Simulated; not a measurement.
Input (B3LYP-D3(BJ)/def2-TZVP):

Input:
```yaml
crystal:
  periodic: [false, false, false]
  atoms:
    - {symbol: O, position_ang: [1.81418760, -0.63774153, 0.04227929]}
    - {symbol: B, position_ang: [0.62931021, -0.21627380, 0.01496086]}
    - {symbol: O, position_ang: [-0.56956827, -1.07611708, -0.08762488]}
    - {symbol: O, position_ang: [0.23948145, 1.20895916, 0.08000589]}
    - {symbol: H, position_ang: [-1.36216404, -0.55351210, 0.04144656]}
    - {symbol: H, position_ang: [-0.69812001, 1.30298090, -0.09352035]}
basis:
  gaussian:
    orbitals: def2-TZVP
hamiltonian:
  xc: b3lyp
  dispersion: d3bj
total_charge: -1
relax: {f_tol: 0.002, max_steps: 150}
```

Output:

```
Functional definition: B3LYP
integrals: 0.04 GiB planned
710 factors; their error is unknown
mean field: 0.42 GiB planned
mean field evaluation 1: about -6852.7966 eV, gradient 5.2e1 eV
mean field evaluation 2: about -6835.2236 eV, gradient 1.1e2 eV
mean field evaluation 4: about -6857.4595 eV, gradient 5.4e0 eV
mean field evaluation 8: about -6857.5111 eV, gradient 3.0e-1 eV
mean field evaluation 16: about -6857.5112 eV, gradient 5.4e-5 eV
mean field -6857.51117284 eV, -252.0088874138 hartree, gradient 5.4e-5 eV, S^2 0.000000; 0 other end points of the search recorded, 0 dependent functions left out
the calculation of the forces begins
reference -6857.51139557 eV, -252.0088955992 hartree; 16, 16 occupied and 120, 120 virtual orbitals, 710 factors
relax step   1: F+E_penalty+E_count = -6857.63353336 eV  Δ(F+E_penalty+E_count) = +0.000e0 eV  max|allowed force component| = 1.267e0 eV/Å  Δτ_max = 0.0000 Å  (27 SCF iters, accepted)
these checks for a lower state are left out or cut short: starts, cluster_reference, orbital_swaps, neighbouring_geometries, increment
integrals: 0.04 GiB planned
710 factors; their error is unknown
mean field: 0.42 GiB planned
mean field -6857.52688441 eV, -252.0094648036 hartree, gradient 2.3e-5 eV, S^2 0.000000; 0 other end points of the search recorded, 0 dependent functions left out
the calculation of the forces begins
reference -6857.52710776 eV, -252.0094730112 hartree; 16, 16 occupied and 120, 120 virtual orbitals, 710 factors
relax step   2: F+E_penalty+E_count = -6857.64899949 eV  Δ(F+E_penalty+E_count) = -1.547e-2 eV  max|allowed force component| = 5.549e-1 eV/Å  Δτ_max = 0.0274 Å  (31 SCF iters, accepted)
these checks for a lower state are left out or cut short: starts, cluster_reference, orbital_swaps, neighbouring_geometries, increment
integrals: 0.04 GiB planned
710 factors; their error is unknown
mean field: 0.42 GiB planned
mean field -6857.53162269 eV, -252.0096389320 hartree, gradient 2.3e-5 eV, S^2 0.000000; 0 other end points of the search recorded, 0 dependent functions left out
the calculation of the forces begins
reference -6857.53184680 eV, -252.0096471678 hartree; 16, 16 occupied and 120, 120 virtual orbitals, 710 factors
relax step   3: F+E_penalty+E_count = -6857.65365423 eV  Δ(F+E_penalty+E_count) = -4.655e-3 eV  max|allowed force component| = 1.974e-1 eV/Å  Δτ_max = 0.0339 Å  (31 SCF iters, accepted)
these checks for a lower state are left out or cut short: starts, cluster_reference, orbital_swaps, neighbouring_geometries, increment
integrals: 0.04 GiB planned
710 factors; their error is unknown
mean field: 0.42 GiB planned
mean field evaluation 32: about -6857.5241 eV, gradient 7.7e-2 eV
mean field -6857.53365632 eV, -252.0097136664 hartree, gradient 2.4e-5 eV, S^2 0.000000; 0 other end points of the search recorded, 0 dependent functions left out
the calculation of the forces begins
reference -6857.53388046 eV, -252.0097219034 hartree; 16, 16 occupied and 120, 120 virtual orbitals, 710 factors
relax step   4: F+E_penalty+E_count = -6857.65587331 eV  Δ(F+E_penalty+E_count) = -2.219e-3 eV  max|allowed force component| = 7.085e-2 eV/Å  Δτ_max = 0.0528 Å  (30 SCF iters, accepted)
these checks for a lower state are left out or cut short: starts, cluster_reference, orbital_swaps, neighbouring_geometries, increment
integrals: 0.04 GiB planned
710 factors; their error is unknown
mean field: 0.42 GiB planned
mean field -6857.53394462 eV, -252.0097242615 hartree, gradient 2.4e-5 eV, S^2 0.000000; 0 other end points of the search recorded, 0 dependent functions left out
the calculation of the forces begins
reference -6857.53416881 eV, -252.0097325001 hartree; 16, 16 occupied and 120, 120 virtual orbitals, 710 factors
relax step   5: F+E_penalty+E_count = -6857.65611255 eV  Δ(F+E_penalty+E_count) = -2.392e-4 eV  max|allowed force component| = 3.073e-2 eV/Å  Δτ_max = 0.0106 Å  (31 SCF iters, accepted)
these checks for a lower state are left out or cut short: starts, cluster_reference, orbital_swaps, neighbouring_geometries, increment
integrals: 0.04 GiB planned
710 factors; their error is unknown
mean field: 0.42 GiB planned
mean field -6857.53398474 eV, -252.0097257356 hartree, gradient 2.4e-5 eV, S^2 0.000000; 0 other end points of the search recorded, 0 dependent functions left out
the calculation of the forces begins
reference -6857.53420893 eV, -252.0097339747 hartree; 16, 16 occupied and 120, 120 virtual orbitals, 710 factors
relax step   6: F+E_penalty+E_count = -6857.65612970 eV  Δ(F+E_penalty+E_count) = -1.715e-5 eV  max|allowed force component| = 3.699e-3 eV/Å  Δτ_max = 0.0020 Å  (33 SCF iters, accepted)
these checks for a lower state are left out or cut short: starts, cluster_reference, orbital_swaps, neighbouring_geometries, increment
integrals: 0.04 GiB planned
710 factors; their error is unknown
mean field: 0.42 GiB planned
mean field -6857.53398330 eV, -252.0097256829 hartree, gradient 2.4e-5 eV, S^2 0.000000; 0 other end points of the search recorded, 0 dependent functions left out
the calculation of the forces begins
reference -6857.53420750 eV, -252.0097339221 hartree; 16, 16 occupied and 120, 120 virtual orbitals, 710 factors
relax step   7: F+E_penalty+E_count = -6857.65613052 eV  Δ(F+E_penalty+E_count) = -8.201e-7 eV  max|allowed force component| = 1.227e-4 eV/Å  Δτ_max = 0.0003 Å  (32 SCF iters, accepted)
integrals: 0.04 GiB planned
710 factors; their error is unknown
mean field: 0.42 GiB planned
mean field evaluation 64: about -6857.5340 eV, gradient 2.4e-5 eV
mean field -6857.53398330 eV, -252.0097256829 hartree, gradient 2.4e-5 eV, S^2 0.000000; 1 other end points of the search recorded, 0 dependent functions left out
the calculation of the forces begins
reference -6857.53420750 eV, -252.0097339221 hartree; 16, 16 occupied and 120, 120 virtual orbitals, 710 factors
Total energy: -6857.65635472 eV, -252.0142227496 hartree
Atom 0 at     1.813240    -0.637524     0.043010 Å, force    -0.000046    -0.000017    -0.000001 eV/Å
Atom 1 at     0.610105    -0.209292     0.014061 Å, force    -0.000006     0.000026     0.000004 eV/Å
Atom 2 at    -0.567074    -1.064744    -0.148194 Å, force     0.000008    -0.000123    -0.000016 eV/Å
Atom 3 at     0.232023     1.199730     0.138896 Å, force     0.000070     0.000110     0.000008 eV/Å
Atom 4 at    -1.368981    -0.607446     0.118901 Å, force     0.000002     0.000013    -0.000003 eV/Å
Atom 5 at    -0.666186     1.347572    -0.169126 Å, force    -0.000027    -0.000010     0.000007 eV/Å
Dipole moment:    -1.129069     0.401874    -0.027173 e Å
```
